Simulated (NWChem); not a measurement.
# AlH5O; SMILES of its parts O.[AlH3]

```xyz
7

Al     0.0000     0.7927     0.0092
H      0.0032     1.2240     1.5440
H      1.3707     0.9124    -0.8179
H     -1.3740     0.9122    -0.8123
O      0.0000    -1.2649     0.0887
H      0.7811    -1.6173    -0.3711
H     -0.7812    -1.6170    -0.3709
```
Atoms are numbered in this order, from 1.

Program: NWChem. All runs use the structure optimised with B3LYP/6-31G* (spherical d). LC-ωPBE (HJS hole) with def2-SVP; x = 1 − exp(−ω/0.25 bohr⁻¹) is a scale chosen for this fit.

```
row           x  −ε(HOMO) (eV)
--------  -----  -------------
ω = 0.10  0.330           7.73
ω = 0.15  0.451       withheld
ω = 0.30  0.699           9.79
ω = 0.40  0.798          10.39
ω = 0.50  0.865          10.79
```

Fit a straight line of the last column on the one before it, predict the withheld value, and compare with the run.


1. Means of the 4 shown rows: x = 0.6730, y = 9.675. Slope Σ(x − x̄)(y − ȳ)/Σ(x − x̄)² = 0.9736/0.1708 = 5.700; intercept 5.839.
2. The shown rows scatter about the line by 0.020 (root mean square); the largest residual is -0.03, at ω = 0.30.
3. At x = 0.451 (ω = 0.15; inside the shown range) the line gives 8.41.
4. The run gives 8.37, -0.04 from the line, 2.0 times the scatter.
